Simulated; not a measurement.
Input:

Input:
```yaml
crystal:
  periodic: [false, false, false]
  atoms:
    - {symbol: Lu, position_ang: [-0.00000000, -0.00000000, -0.21590825]}
    - {symbol: F, position_ang: [0.00000000, 0.00000000, 1.70327618]}
basis:
  gaussian:
    orbitals: def2-TZVP
hamiltonian:
  xc: {name: CAM-B3LYP}
magnetization: {spin_polarized: true, initial_magnetization: 2}
```

Q: Which total energy does the run end on?

A: -1336.03681 Eh (CAM-B3LYP/def2-TZVP). The basis has 127 functions.

This state (charge 0, triplet) is run at the relaxed geometry of the species with charge 0 and multiplicity 1, and is a spin state other than that species' own.
